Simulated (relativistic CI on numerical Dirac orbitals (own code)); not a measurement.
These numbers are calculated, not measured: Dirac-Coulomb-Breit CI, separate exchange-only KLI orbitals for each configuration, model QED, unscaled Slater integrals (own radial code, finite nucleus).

Configurations in the expansion (outside the closed core [Ar] 3d10): 4s²4p⁶, 4s²4p⁵4d, 4s²4p⁵4f, 4s4p⁶4d, 4s4p⁶4f, 4p⁶4d4f, 4s²4p⁵5s, 4s²4p⁵5p, 4s²4p⁵5d, 4s4p⁶5s, 4s²4p⁵5f, 4s4p⁶5p, 4s²4p⁵5g, 4s4p⁶5d, 4p⁶4f5s, 4s4p⁶5f, 4s²4p⁵6s, 4s²4p⁵6p, 4s4p⁶5g, 4s²4p⁵6d, 4s²4p⁵6f, 4p⁶4d², 4p⁵4d³, 4p⁵4d²4f, 4p⁵4d²5s, 4p⁵4d²5p, 4p⁶4f², 4p⁵4d4f², 4p⁵4f³, 4p⁵4f²5s, 4p⁵4f²5p, 4p⁶4d5s, 4p⁵4d4f5s, 4p⁵4d5s², 4p⁵4d5s5p. Double excitations out of closed p, d and f shells are left out; levels of such configurations are missing from the list, as are those of other unlisted configurations, and high levels can miss mixing partners. These lack a partner that the ground configuration has and come out too high: 4s²4p⁵5d, 4s²4p⁵5f, 4s²4p⁵5g, 4s²4p⁵6s, 4s²4p⁵6p.

At this charge energies of transitions that change n are usually good to better than 1 %, and those within a shell (Δn = 0) to a few per cent.

Outline of the computed level scheme of Ac LIV. Lowest level of each configuration: 4s²4p⁶ ¹S0 at 0.00 eV; 4s²4p⁵4d ³P°0 at 202.67 eV; 4s²4p⁵4f ³D1 at 508.06 eV; 4s4p⁶4d ³D1 at 624.85 eV; 4s4p⁶4f ³F°2 at 928.49 eV; 4s²4p⁵5s ³P°2 at 1131.76 eV; 4s²4p⁵5p ³P1 at 1201.67 eV; 4p⁶4d² ³F2 at 1250.94 eV.

Some strong electric-dipole decays among the lowest 45 levels: 4s²4p⁵5s ¹P°1 → 4s²4p⁶ ¹S0 (1.2e+13 s⁻¹); 4s²4p⁵4d ¹P°1 → 4s²4p⁶ ¹S0 (7.1e+12 s⁻¹); 4s²4p⁵5p ³D2 → 4s²4p⁵4d ³F°3 (7.0e+12 s⁻¹); 4s²4p⁵5p ³D3 → 4s²4p⁵4d ³F°4 (5.2e+12 s⁻¹); 4s²4p⁵5p ³P1 → 4s²4p⁵4d ³D°2 (4.1e+12 s⁻¹); 4s²4p⁵5p ³P1 → 4s²4p⁵4d ³P°1 (4.1e+12 s⁻¹); 4s4p⁶4d ³D2 → 4s²4p⁵4d ³F°3 (3.3e+12 s⁻¹); 4s4p⁶4f ³F°4 → 4s²4p⁵4f ³G5 (3.1e+12 s⁻¹).

LS names give the leading component of a level, which can be under half, so a name can repeat, a term be missing and a line seem to break the LS rules.

Run time: the run behind this needed 4.5 s of wall time on one thread of Intel Xeon Platinum 8488C (Sapphire Rapids). The host was shared, so the time is rough.
